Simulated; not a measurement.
Reaction (formal exchange of groups at a Ge–N bond): `[NH2][GeH]([OH])[SH]` + `CF` → `[OH][GeH]([SH])[CH2]F` + NH₃

Isolated molecules relaxed with PBE0-D4/def2-TZVP; ΔE leaves out vibrations. CBS: MP2 limit from def2 TZ/QZ plus the TZ coupled-cluster correction, frozen cores. This one scheme is used for every species. DFT in def2-TZVPP. B3LYP here is the variant with VWN-RPA as its local correlation; programs differ in this. For Ge outer-core shells are correlated without core-valence functions, which leaves a few kJ/mol of doubt a bond. Scalar relativity is left out up to krypton. One conformer a species, not always the lowest.

| level | ΔE (kJ/mol) | difference from CCSD(T)/CBS |
| --- | --- | --- |
| PBE-D4 | 32.4 | -7.9 |
| B3LYP-D4 | 38.3 | -2.0 |
| ωB97X-V | 39.3 | -1.0 |
| B3LYP | 40.2 | -0.1 |
| HF/def2-TZVPP | 54.6 | 14.3 |
| MP2/def2-TZVPP | 42.6 | 2.3 |
| CCSD/def2-TZVPP | 41.7 | 1.4 |
| SCS-MP2/def2-QZVPP | 44.8 | 4.5 |
| HF/CBS(def2) | 55.4 | 15.1 |
| CCSD/CBS(def2) | 41.7 | 1.4 |
| CCSD(T)/CBS | 40.3 | 0 |

Largest T1 diagnostic among the species: 0.012.

From PBE to PBE0 (25 % exact exchange), in def2-TZVPP and without D4, ΔE moves by +4.6 kJ/mol. In def2-TZVPP, CCSD(T) changes the Hartree–Fock value by −14.3 kJ/mol (the triples alone add −1.4 kJ/mol) and MP2 changes it by −11.9 kJ/mol.

CCSD(T)/CBS has its own doubt, a few kJ/mol and more with outer-core shells, so smaller differences from it don't rank the levels.

Wall-clock times of runs on species here (4 to 10 atoms): PBE-D4/def2-TZVPP single point (4 runs), 0.7 to 2.7 s each; CCSD(T)/def2-TZVPP single point (4 runs), 1.5 s to 4.3 min each. They ran on 2 to 4 threads of AMD EPYC 7R13 or Arm Neoverse V1 (where recorded). Some hosts were shared, so the times are rough. The program was a development build.
